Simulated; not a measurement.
All-electron atom: Ac4+ in [Xe] 4f14 5d8 6s2 6p5 7p2 (not the ground configuration). All-electron calculation, Dirac Kohn-Sham, BP86, spin-unpolarised, spherical densities, point nucleus; open shells are shared between the two j in proportion to 2j + 1. Program: a radial shooting solver on a logarithmic mesh with Libxc functionals.

Unscreened Slater integrals over Kohn-Sham orbitals (eV). Large and small components are both included.

integral           value
F0(7p3/2,7p3/2)   6.7961
F2(7p3/2,7p3/2)   3.7917
F0(7p3/2,7p1/2)   7.0275
G2(7p3/2,7p1/2)   3.7611
F0(7p3/2,6p3/2)   8.2363
F2(7p3/2,6p3/2)   2.7350
G0(7p3/2,6p3/2)  0.48928
G2(7p3/2,6p3/2)  0.71185
F0(7p3/2,6p1/2)   8.3573
G2(7p3/2,6p1/2)  0.75255
F0(7p1/2,7p1/2)   7.3036
F0(7p1/2,6p3/2)   8.7463
G2(7p1/2,6p3/2)  0.79256
F0(7p1/2,6p1/2)   8.8825
G0(7p1/2,6p1/2)  0.51212
F0(6p3/2,6p3/2)   13.642
F2(6p3/2,6p3/2)   7.5192
F0(6p3/2,6p1/2)   14.252
G2(6p3/2,6p1/2)   7.5066
F0(6p1/2,6p1/2)   15.002

Time and hardware: the calculation behind this needed 0.3 s of wall time on one thread (processor not recorded).
